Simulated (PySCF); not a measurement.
A series of related compounds: `N#Cc1pcpc(F)p1`, C4HFNP3; `N#CC1=PC=PC=P1`, C4H2NP3; `C(C1=PC(CC)=PC=P1)#N`, C6H6NP3; SMILES CC(C)c1pcpc(C#N)p1, C7H8NP3.

[PySCF 2.14: σ from GIAO-PBE0/pcSseg-1; geometry: GFN2-xTB; fast rotation and ring inversion assumed for equivalent nuclei; non-relativistic Hamiltonian; no solvent model; one computed conformer]

References, each an isolated molecule treated in the same way: NH3 for ¹⁵N.

**Question.** How does the ¹⁵N shift change along the series?

**Answer.** 
```json
{"compound": "N#Cc1pcpc(F)p1", "change": "H replaced by F", "δ (ppm)": "351.8", "HOMO–LUMO gap (eV)": "4.35"}
{"compound": "N#Cc1pcpcp1", "change": "base", "δ (ppm)": "350.7", "HOMO–LUMO gap (eV)": "4.56"}
{"compound": "CCc1pcpc(C#N)p1", "change": "H replaced by C2H5", "δ (ppm)": "348.4", "HOMO–LUMO gap (eV)": "4.44"}
{"compound": "CC(C)c1pcpc(C#N)p1", "change": "H replaced by iPr", "δ (ppm)": "348.2", "HOMO–LUMO gap (eV)": "4.42"}
```

Timing: 4 timed runs behind this (PBE0/pcSseg-1 NMR shielding; inputs of 10 to 19 atoms) took 27 to 75 s of wall time each, on one thread of Arm Neoverse V1 or Intel Xeon Platinum 8488C. The hosts were shared with other jobs.
